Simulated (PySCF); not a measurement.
## NQR parameters of `B[c-]12->[Rh+]345(<-[C-]#[O+])(<-[C-]#[O+])<-[cH]([cH]->3[cH]->41)[cH]->52`, C$_{7}$H$_{6}$BO$_{2}$Rh

Cartesian coordinates in Å; atom numbers follow the order of the lines, from 1:
```xyz
17

Rh   -0.001    0.322   -0.846
C    -0.006   -0.800    1.089
B    -0.019   -2.264    0.667
C    -1.139    0.091    1.034
C    -0.694    1.451    1.058
C     0.718    1.439    1.055
C     1.140    0.072    1.030
H     1.025   -2.854    0.508
H    -1.073   -2.837    0.510
H    -2.180   -0.232    1.025
H    -1.329    2.335    1.058
H     1.366    2.314    1.051
H     2.176   -0.268    1.017
C     1.320    0.312   -2.153
O     2.141    0.301   -2.949
C    -1.325    0.315   -2.150
O    -2.148    0.304   -2.943
```

Calculated values (PySCF 2.14 with density-fitted X2C routines): field gradients with picture change, PBE0/pcSseg-1 (x2c-TZVPall-2c with s functions decontracted on Rh), spin–orbit X2C-1e with SNSO screening, gas phase, Gaussian nuclear model, PBE0-D3(BJ)/def2-SVP geometry.

Quadrupole moments (barn): 17O -0.02558, 11B 0.04059.

Problem. Give Vzz, the asymmetry η and eQq/h.

Solution. 
| nucleus | atoms | Vzz (au) | η | eQq/h (MHz) |
| --- | --- | --- | --- | --- |
| 17O | O15/O17 | 0.266 | 0.36 | -1.60 |
| 11B | B3 | 0.524 | 0.02 | 5.00 |

Problem. What do the heavy atoms' gradients become without picture change?

Solution. 
```
atoms  with picture change  without
  Rh1               -1.555   -1.362
```

Vzz in au. Without picture change the untransformed operator acts on decoupled orbitals, whose amplitude near the nucleus is too large, though p and d parts of opposite sign can make the total fall.

Timing: the PySCF run behind this (17 atoms in its input) took 4.8 min on one thread of AMD EPYC 9R45, with a peak memory of 2.2 GiB. The host was shared with other jobs, which can slow a run.
